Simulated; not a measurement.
CdI2(tzH)2 (C₄H₆CdI₂N₆). Charge 0, multiplicity 1. Geometry PBE-D4/def2-SVP, basis def2-TZVP.

```tsv
run	HOMO (eV)	LUMO (eV)
A	-5.94	-1.46
B	-5.12	-2.19
C	-6.21	-1.20
D	-5.40	-2.09
```

In the def2 sets Cd, I take a core potential; there is no spin–orbit coupling. B3LYP takes the VWN-RPA correlation.

Question: The runs used B3LYP, PBE, PBE0, r2SCAN. Estimate which is which.

Answer: A B3LYP (20 % exact exchange); B PBE (0 % exact exchange); C PBE0 (25 % exact exchange); D r2SCAN (0 % exact exchange). Exact exchange lowers occupied and raises empty levels; among semilocal functionals meta-GGAs tend to open the gap a little, and such runs are hard to tell apart. The gap grows from 2.93 eV (PBE) to 5.01 eV (PBE0).

Time and hardware: 4 timed runs behind this (inputs of 19 atoms) needed 14 to 41 s of wall time each, on 6 threads of Intel Xeon at 2.5 GHz. The hosts were shared, so the times are rough. The program was a development build.
